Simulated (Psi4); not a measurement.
H$_{5}$B$_{3}$N$_{3}$, charge -1, singlet, at a GFN2-xTB geometry (a state made from the parent by changing its charge) (a gas-phase anion, which may not be bound at this level). Base run: B3LYP/STO-3G (Psi4).

The Psi4 input:
```
memory 2 GB

molecule mol {
-1 1
  B    -0.902820    1.081641    0.285051
  N    -1.494872   -0.140624    0.030588
  B    -0.696164   -1.232059   -0.252333
  N     0.767415   -1.107959   -0.285383
  B     1.386821    0.130460   -0.028377
  N     0.558352    1.232676    0.258256
  H    -1.522909    2.090067    0.541508
  H    -1.127277   -2.339374   -0.487280
  H     1.334872   -1.920615   -0.494896
  H     2.587476    0.243407   -0.052945
  H     0.972392    2.137662    0.447685
}

set basis sto-3g
set reference rks

energy('b3lyp')
print_variables()
```

Variants of this job, named by their change:

```tsv
change	ΔE vs base (eV)	point group used	SCF cycles
base	0.00	c1	8
jitter_ang = 0.002	0.01	c1	8
molecule keys = no_reorient	0.00	c1	8
molecule keys = symmetry c1, no_reorient, no_com	0.00	c1	8
molecule keys = symmetry c1	0.00	c1	8
```

A gas-phase anion may not be bound at this level; its values then depend on the basis.
